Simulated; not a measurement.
Question: The mean radii <r> (bohr) of the occupied orbitals of an atom or ion are listed with their occupations. All-electron calculation, scalar-relativistic Kohn-Sham, SCAN, spin-polarised, spherical densities, finite nucleus; meta-GGA in the generalised Kohn-Sham scheme; Fermi nuclear charge, rms radius of each element as measured or else 0.836 A^(1/3) + 0.57 fm. Program: a radial shooting solver on a logarithmic mesh with Libxc functionals.

| orbital | occ. | <r> |
|---|---|---|
| 1s | 2 | 0.01365 |
| 2s | 2 | 0.05687 |
| 2p | 6 | 0.05285 |
| 3s | 2 | 0.1398 |
| 3p | 6 | 0.1413 |

Name the element and its charge. Open shells, if any, are filled with parallel spins first.

Answer: Z = 92, uranium, charge +74: U74+ in [Ar]. The 1s radius gives Z: for a bare nucleus <r> = (2 gamma + 1)/(2Z) with gamma = sqrt(1 - (Z/c)^2), 0.01349 bohr for Z = 92, and screening makes it slightly larger (0.01365 here). The occupations add up to 18, and the charge is Z minus that.

The run behind this needed 0.15 s of wall time on one thread (processor not recorded).
